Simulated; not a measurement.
Results of a calculation; reference values are marked as such.
Q: The mean radii <r> (bohr) of the occupied orbitals of an atom or ion are listed with their occupations. Code: a radial shooting solver on a logarithmic mesh with Libxc functionals. Model: scalar-relativistic Kohn-Sham, PBE, spin-polarised, spherical densities, point nucleus.

| orbital | occ. | <r> |
|---|---|---|
| 1s up | 1 | 0.01236 |
| 1s down | 1 | 0.01236 |
| 2s up | 1 | 0.05189 |
| 2s down | 1 | 0.05189 |
| 2p up | 3 | 0.04936 |
| 2p down | 3 | 0.04936 |
| 3s up | 1 | 0.1341 |
| 3s down | 1 | 0.1341 |
| 3p up | 3 | 0.1401 |
| 3p down | 3 | 0.1400 |
| 3d up | 5 | 0.1278 |
| 3d down | 5 | 0.1278 |
| 4s up | 1 | 0.2886 |
| 4s down | 1 | 0.2886 |
| 4p up | 3 | 0.3140 |
| 4p down | 3 | 0.3140 |
| 4d up | 5 | 0.3247 |
| 4d down | 5 | 0.3247 |
| 4f up | 7 | 0.3157 |
| 4f down | 7 | 0.3156 |
| 5s up | 1 | 0.5891 |
| 5s down | 1 | 0.5883 |
| 5p up | 3 | 0.6677 |
| 5p down | 3 | 0.6666 |
| 5d up | 5 | 0.7739 |
| 5d down | 5 | 0.7727 |
| 6s up | 1 | 1.299 |
| 6s down | 1 | 1.305 |
| 6p up | 3 | 1.650 |
| 6p down | 3 | 1.663 |
| 5f up | 7 | 1.184 |
| 7s up | 1 | 3.567 |
| 5f down | 3 | 1.209 |
| 7d up | 1 | 11.72 |

Name the element and its charge. Open shells, if any, are filled with parallel spins first.

A: Z = 98, californium, charge 0: Cf in [Rn] 5f10 7s1 7d1. The 1s radius gives Z: for a bare nucleus <r> = (2 gamma + 1)/(2Z) with gamma = sqrt(1 - (Z/c)^2), 0.01223 bohr for Z = 98, and screening makes it slightly larger (0.01236 here). The occupations add up to 98, and the charge is Z minus that.

The calculation behind this took 0.45 s of wall time on one thread (processor not recorded).
